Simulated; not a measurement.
Results of a calculation; reference values are marked as such.
Task: Neutral moscovium is in [Rn] 5f14 6d10 7s2 7p3. Code: a radial shooting solver on a logarithmic mesh with Libxc functionals. Model: non-relativistic Kohn-Sham, PBE, spin-polarised, spherical densities, point nucleus. Open shells are filled with parallel spins first. One electron is removed from 7s, 7p, 6d, 6p in turn, with full relaxation. Which removal costs least, and what does each cost?

Result: 7p 8.128 eV; 7s 12.487 eV; 6d 33.367 eV; 6p 81.686 eV. The 7p electron leaves first.

Time and hardware: 5 timed runs behind this took 0.26 to 2.9 s of wall time each (median 0.27 s), on one thread (processor not recorded).
